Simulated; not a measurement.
Consider the formal exchange of groups at the Si–Zn bond: `FC[SiH2][ZnH]` + `OCF` → `FC[SiH2]F` + `O[CH2][ZnH]`.

Computed with an electronic-structure code on PBE0-D4/def2-TZVP structures; ΔE is electronic, products minus reactants. CBS: MP2 limit from def2 TZ/QZ plus the TZ coupled-cluster correction, frozen cores. Functionals use def2-TZVPP. Scalar relativity is left out up to krypton. Each species was taken in one conformer, which may not be the lowest.

CCSD(T)/CBS gives -110.2 kJ/mol.

(1) Another level gave -105.3 kJ/mol. Which?
A. CCSD/def2-TZVPP
B. PBE-QIDH/def2-TZVPP
C. SCS-MP2/def2-TZVPP
D. LDA (SPW92)/def2-TZVPP

Largest T1 diagnostic among the species: 0.014.

## Answers

(1) A. CCSD/def2-TZVPP -105.3, PBE-QIDH -99.5, SCS-MP2/def2-TZVPP -115.8, LDA (SPW92) -86.6 kJ/mol.

In def2-TZVPP, CCSD(T) changes the Hartree–Fock value by −6.9 kJ/mol (the triples alone add +0.6 kJ/mol) and MP2 changes it by −20.7 kJ/mol. Leaving LDA and LC-ωPBE aside and taking each functional with its dispersion term where it has one, the values, not all of them listed here, spread over 21.1 kJ/mol, from B2PLYP to PBE-D4.

CCSD(T)/CBS has its own doubt, a few kJ/mol, so smaller differences from it don't rank the levels.

Wall times of runs on species here (6 to 9 atoms): PBE-D4/def2-TZVPP single point (4 runs), 0.85 to 2.6 s each; PBE0-D4/def2-TZVP vibrational analysis (4 runs), 24 s to 1.7 min each. They ran on 2 to 4 threads of Arm Neoverse V1 or Arm Neoverse V2 (where recorded). Some hosts were shared, and the program was a development build.
